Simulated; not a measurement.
Basis-set series for C$_{5}$H$_{5}$In, SMILES `C#[C][In]([CH3])[C]#C`. The species carries charge 0 and has multiplicity 1. In takes the def2 core potential. All single points use the PBE0-D4/def2-TZVP geometry.

```tsv
functional	basis	functions	energy (Eh)	HOMO (eV)	LUMO (eV)
PBE0-D4	def2-SVP	121	-383.13447	-7.70	-1.69
PBE0-D4	def2-TZVPP	275	-383.36287	-7.75	-1.76
ωB97M-V	def2-SVP	121	-383.23700	-9.90	-0.03
ωB97M-V	def2-TZVPP	275	-383.47545	-9.97	-0.15
```

(1) Give the rows for def2-QZVPP. (An estimate is asked.)

Answers

(1) Computed: 
| functional | basis | functions | energy (Eh) | HOMO (eV) | LUMO (eV) |
| --- | --- | --- | --- | --- | --- |
| PBE0-D4 | def2-QZVPP | 517 | -383.37525 | -7.77 | -1.77 |
| ωB97M-V | def2-QZVPP | 517 | -383.48674 | -9.98 | -0.18 |

Wall-clock times of runs on this molecule (11 atoms): PBE0-D4/def2-SVP single point, 1.1 s; PBE0-D4/def2-TZVP vibrational analysis, 3.2 min. They ran on 4 threads of AMD EPYC 7B13. The hosts were shared, and the program was a development build.
